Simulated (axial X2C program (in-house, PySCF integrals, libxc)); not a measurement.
# Levels of KRa by electron attachment to KRa⁺ (EOM-EA-CCSD)

Computed with an axial X2C code built on PySCF integrals: two-component X2C with atomic mean-field Coulomb and Gaunt terms, Gaussian nuclei, basis Ra dyall-acv3z, K dyall-acv3z with contracted cores.

R = 4.755 Å (near the PBE0 minimum at charge 0 of the determinant lowest at the starting distance; the state shown can have its own minimum elsewhere).

Hartree–Fock spinors of KRa⁺ (one of each Kramers pair; a window near the gap, which can cut inner shells):

| ω | occupied | ε (eV) | character |
| --- | --- | --- | --- |
| 3/2 | yes | -30.03 | 100% K p |
| 1/2 | yes | -30.01 | 100% K p |
| 1/2 | yes | -29.77 | 100% Ra p |
| 3/2 | yes | -23.49 | 100% Ra p |
| 1/2 | yes | -23.45 | 100% Ra p |
| 1/2 | yes | -7.78 | 60% Ra s, 16% K s, 14% K p |
| 1/2 | no | -3.14 | 45% K s, 29% Ra p, 10% Ra s |
| 1/2 | no | -2.36 | 47% Ra p, 40% K p, 5% Ra d |
| 3/2 | no | -2.26 | 50% K p, 38% Ra p, 8% Ra d |
| 1/2 | no | -2.06 | 42% K p, 29% Ra p, 13% K s |
| 1/2 | no | -1.70 | 31% Ra p, 26% K p, 26% Ra d |
| 3/2 | no | -1.64 | 39% Ra p, 25% Ra d, 19% K p |

Levels of KRa obtained by attaching an electron to KRa⁺:

```tsv
Ω	binding energy (eV)	above lowest (cm⁻¹)	attached spinor	one-particle weight
1/2	3.584	0	46% K sσ, 27% Ra pσ, 11% Ra sσ	0.95
1/2	2.788	6420	44% Ra pπ, 34% K pπ, 9% Ra dπ	0.92
3/2	2.686	7248	44% K pπ, 31% Ra pπ, 17% Ra dπ	0.92
1/2	2.415	9431	33% K pσ, 28% Ra pσ, 12% K sσ	0.91
1/2	2.203	11144	35% Ra dπ, 25% Ra pπ, 19% Ra dσ	0.89
3/2	2.117	11832	48% Ra dπ, 45% Ra pπ	0.89
1/2	2.115	11852	53% Ra dσ, 16% Ra pσ, 10% Ra dπ	0.88
```

This point took 22 s on 1 thread of Arm Neoverse V2, with other jobs on the host.

Reference electrons by ω block (each with its −ω partner): 1/2: 32, 3/2: 15, 5/2: 5, 7/2: 1. 18 electrons of KRa⁺ correlated (inner shells frozen), 84 natural virtual spinors (a truncated set); levels can be off by some tenths of an eV. Roots sought by Ω: (1/2: 5, 3/2: 4, 5/2: 2, 7/2: 1); the list ends where they run out and leaves out roots under 60 % one-particle weight. The solver can skip a root, and states that need a further excitation, which the method places far too high, are missing though they may lie low or lowest. T1 of the reference 0.010 (Lee–Taylor). The reference was not checked to be the lowest state of its species. Number of frozen shells: Ra 5 s, 4 p, 3 d, 1 f; K 2 s, 1 p.
